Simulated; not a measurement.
Basis sets compared for Co tetrapyrazinoporphyrazine (C₂₄H₈CoN₁₆). Charge 0, multiplicity 2. Geometry PBE-D4/def2-SVP. The program on 4 threads of AMD EPYC 7R13 on a shared host and a share (37 GiB) of an NVIDIA H100 80GB HBM3; times are rough, and most runs start from earlier orbitals.

```xyz
49

C    -5.933   -1.909   -1.564
C    -5.740   -1.060   -2.688
N    -4.617   -0.359   -2.896
C    -3.699   -0.542   -1.937
C    -3.891   -1.384   -0.824
N    -5.010   -2.087   -0.609
C    -2.667   -1.307   -0.027
N    -2.509   -1.982    1.094
C    -1.400   -1.903    1.800
N    -0.263   -1.151    1.527
C     0.651   -1.381    2.548
N     1.857   -0.869    2.687
C     2.358   -0.026    1.806
N     1.762    0.453    0.645
C     2.664    1.314    0.031
N     2.508    1.985   -1.092
C     1.399    1.904   -1.799
N     0.261    1.155   -1.525
C    -0.652    1.383   -2.546
N    -1.860    0.874   -2.683
C    -2.362    0.034   -1.801
N    -1.766   -0.446   -0.641
C    -0.079    2.315   -3.516
N    -0.605    2.806   -4.647
C     0.222    3.642   -5.290
C     1.522    3.972   -4.817
N     2.041    3.476   -3.685
C     1.209    2.642   -3.048
C     3.887    1.392    0.829
N     5.008    2.093    0.613
C     5.931    1.913    1.567
C     5.737    1.064    2.692
N     4.613    0.366    2.901
C     3.695    0.550    1.943
C     0.080   -2.318    3.514
N     0.608   -2.812    4.642
C    -0.215   -3.654    5.281
C    -1.515   -3.985    4.808
N    -2.036   -3.486    3.679
C    -1.207   -2.646    3.045
H    -6.884   -2.459   -1.453
H    -6.542   -0.959   -3.440
H    -0.145    4.086   -6.232
H     2.153    4.668   -5.397
H     6.883    2.461    1.455
H     6.540    0.961    3.442
H     0.154   -4.102    6.221
H    -2.143   -4.687    5.384
Co   -0.002    0.003    0.002
```

Single mean-field runs in def2-SVP, def2-TZVP are fitted with def2-universal-jkfit.

Binding counts from free atoms (C triplet, N quartet, H doublet, Co quartet) in the same basis, without a counterpoise term.

```tsv
level	functions	energy (Eh)	HOMO (eV)	LUMO (eV)	binding per atom (eV)	wall time
PBE-D4/def2-SVP	631	-3174.6817	-5.74	-5.08	6.07	9 s
PBE0-D4/def2-SVP	631	-3174.6522	-6.23	-3.61	5.80	13 s
```

Q: Estimate the rows for PBE-D4/def2-TZVP (with forces), PBE0-D4/def2-TZVP (with forces).

A: 
```
                          level  functions  energy (Eh)  HOMO (eV)  LUMO (eV)  binding per atom (eV)  wall time
 PBE-D4/def2-TZVP (with forces)       1333   -3176.7856      -5.77      -5.25                   5.93       20 s
PBE0-D4/def2-TZVP (with forces)       1333   -3176.7482      -6.18      -3.60                   5.68       30 s
```
